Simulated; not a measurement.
Molecule: BHCl (charge +1, singlet). SMILES of the parent species: [BH]Cl
Geometry: optimised at B3LYP-D3(BJ)/def2-TZVP.

Parts of the frozen-core correlation energy in cc-pV(D+d)Z (hartree). Frozen orbitals: 6; correlated occupied orbitals by spin: 5 and 5; virtual: 31 and 31.

```json
[
 {"term": "reference (HF)", "value": "-484.47145"},
 {"term": "MP2 opposite-spin", "value": "-0.15161"},
 {"term": "MP2 same-spin", "value": "-0.04865"},
 {"term": "CCSD correlation", "value": "-0.22361"},
 {"term": "(T)", "value": "-0.00756"},
 {"term": "CCSDT minus CCSD(T)", "value": "-0.00076"},
 {"term": "CCSDT(Q) minus CCSD(T)", "value": "-0.00125"},
 {"term": "T1 diagnostic", "value": "0.018"},
 {"term": "largest doubles amplitude", "value": "0.049"}
]
```
